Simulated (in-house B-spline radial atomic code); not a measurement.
Orbital energies and mean radii along the 37-electron series, configuration 1s2 2s2 2p6 3s2 3p6 3d10 4s2 4p6 4d3/2(1). The effective charge is n√(-2ε), a non-relativistic measure. Computed with a B-spline radial code for spherical atoms: Dirac-Hartree-Fock, jj configuration that fills j = l - 1/2 first, finite nuclei.

For ions that NIST doesn't list, the configuration is carried over from the isoelectronic series.

| ion | Z | energy of 4p1/2 (Eh) | mean radius of 4p1/2 (bohr) | energy of 3d3/2 (Eh) | mean radius of 3d3/2 (bohr) | effective charge of 4p1/2 |
| --- | --- | --- | --- | --- | --- | --- |
| Fm63+ | 100 | -183.72 | 0.25161 | -311.64 | 0.1185 | 76.676 |
| Md64+ | 101 | ? | ? | ? | ? | ? |
| No65+ | 102 | ? | ? | ? | ? | ? |
| Lr66+ | 103 | -201.64 | 0.23962 | -338.27 | 0.11397 | 80.328 |
| Rf67+ | 104 | -207.88 | 0.23577 | -347.41 | 0.11253 | 81.56 |
| Db68+ | 105 | -214.25 | 0.232 | -356.67 | 0.11112 | 82.8 |
| Sg69+ | 106 | -220.75 | 0.2283 | -366.06 | 0.10974 | 84.049 |
| Bh70+ | 107 | ? | ? | ? | ? | ? |
| Hs71+ | 108 | -234.21 | 0.22109 | -385.24 | 0.10706 | 86.572 |
| Mt72+ | 109 | -241.16 | 0.21758 | -395.02 | 0.10576 | 87.847 |
| Ds73+ | 110 | -248.27 | 0.21412 | -404.94 | 0.10449 | 89.133 |
| Rg74+ | 111 | -255.54 | 0.21072 | -414.99 | 0.10325 | 90.429 |

Q: Fill in the row of Md64+.

A: energy of 4p1/2 (Eh): -189.57; mean radius of 4p1/2 (bohr): 0.24753; energy of 3d3/2 (Eh): -320.39; mean radius of 3d3/2 (bohr): 0.11695; effective charge of 4p1/2: 77.886.

Q: Fill in the row of No65+.

A: energy of 4p1/2 (Eh): -195.54; mean radius of 4p1/2 (bohr): 0.24353; energy of 3d3/2 (Eh): -329.26; mean radius of 3d3/2 (bohr): 0.11545; effective charge of 4p1/2: 79.103.

Q: Fill in the row of Bh70+.

A: energy of 4p1/2 (Eh): -227.41; mean radius of 4p1/2 (bohr): 0.22467; energy of 3d3/2 (Eh): -375.59; mean radius of 3d3/2 (bohr): 0.10838; effective charge of 4p1/2: 85.306.

Q: How does the screening of 4p1/2 change?

A: Z less the effective charge goes from 23.32 at Z = 100 to 20.57 at Z = 111.

Timing: 12 timed runs behind this took 0.31 to 1 s of wall time each (median 0.49 s), on one thread (processor not recorded).
